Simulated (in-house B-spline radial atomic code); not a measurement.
The outermost shell (largest non-relativistic mean radius) with and without relativity; Dirac values are averaged over j. Computed with a radial B-spline atomic code at the basis-set limit: non-relativistic Hartree-Fock and Dirac-Hartree-Fock, averages of the configuration (point nuclei without relativity, finite nuclei with it).

```json
{"ion": "F+", "configuration": "[He] 2s2 2p4", "outermost shell": "2p", "radius non-relativistic (bohr)": "0.9736", "radius Dirac (bohr)": "0.97343", "radius change (%)": "-0.017422", "level non-relativistic (eV)": "-38.704", "level Dirac (eV)": "-38.693", "spin-orbit splitting (eV)": "0.076582"}
{"ion": "Mn+", "configuration": "[Ar] 3d5 4s1", "outermost shell": "4s", "radius non-relativistic (bohr)": "2.9746", "radius Dirac (bohr)": "2.9465", "radius change (%)": "-0.94776", "level non-relativistic (eV)": "-14.332", "level Dirac (eV)": "-14.482", "spin-orbit splitting (eV)": "-"}
{"ion": "Cs+", "configuration": "[Kr] 4d10 5s2 5p6", "outermost shell": "5p", "radius non-relativistic (bohr)": "2.1016", "radius Dirac (bohr)": "2.0779", "radius change (%)": "-1.1251", "level non-relativistic (eV)": "-23.368", "level Dirac (eV)": "-23.48", "spin-orbit splitting (eV)": "1.8384"}
{"ion": "La+", "configuration": "[Xe] 5d2", "outermost shell": "5d", "radius non-relativistic (bohr)": "2.8319", "radius Dirac (bohr)": "2.9205", "radius change (%)": "3.129", "level non-relativistic (eV)": "-10.618", "level Dirac (eV)": "-10.194", "spin-orbit splitting (eV)": "0.12701"}
{"ion": "Sm+", "configuration": "[Xe] 4f6 6s1", "outermost shell": "?", "radius non-relativistic (bohr)": "?", "radius Dirac (bohr)": "?", "radius change (%)": "?", "level non-relativistic (eV)": "?", "level Dirac (eV)": "?", "spin-orbit splitting (eV)": "?"}
{"ion": "Po+", "configuration": "[Xe] 4f14 5d10 6s2 6p3", "outermost shell": "6p", "radius non-relativistic (bohr)": "2.7169", "radius Dirac (bohr)": "2.6278", "radius change (%)": "-3.2804", "level non-relativistic (eV)": "-16.544", "level Dirac (eV)": "-16.853", "spin-orbit splitting (eV)": "2.9778"}
{"ion": "Fr+", "configuration": "[Xe] 4f14 5d10 6s2 6p6", "outermost shell": "6p", "radius non-relativistic (bohr)": "2.3072", "radius Dirac (bohr)": "2.2313", "radius change (%)": "-3.287", "level non-relativistic (eV)": "-21.613", "level Dirac (eV)": "-22.146", "spin-orbit splitting (eV)": "5.2819"}
{"ion": "Lr+", "configuration": "[Rn] 5f14 7s2", "outermost shell": "?", "radius non-relativistic (bohr)": "?", "radius Dirac (bohr)": "?", "radius change (%)": "?", "level non-relativistic (eV)": "?", "level Dirac (eV)": "?", "spin-orbit splitting (eV)": "?"}
{"ion": "Rf+", "configuration": "[Rn] 5f14 6d1 7s2", "outermost shell": "7s", "radius non-relativistic (bohr)": "3.8024", "radius Dirac (bohr)": "3.1536", "radius change (%)": "-17.063", "level non-relativistic (eV)": "-11.582", "level Dirac (eV)": "-14.349", "spin-orbit splitting (eV)": "-"}
```

Problem. Fill in the row of Sm+.

Solution. outermost shell: 6s; radius non-relativistic (bohr): 4.35; radius Dirac (bohr): 4.1401; radius change (%): -4.8234; level non-relativistic (eV): -9.788; level Dirac (eV): -10.292.

Problem. Fill in the row of Lr+.

Solution. outermost shell: 7s; radius non-relativistic (bohr): 3.9452; radius Dirac (bohr): 3.3248; radius change (%): -15.726; level non-relativistic (eV): -11.091; level Dirac (eV): -13.297.

Cost: 18 timed runs behind this needed 0.04 to 3.6 s of wall time each (median 0.49 s), on one thread (processor not recorded).
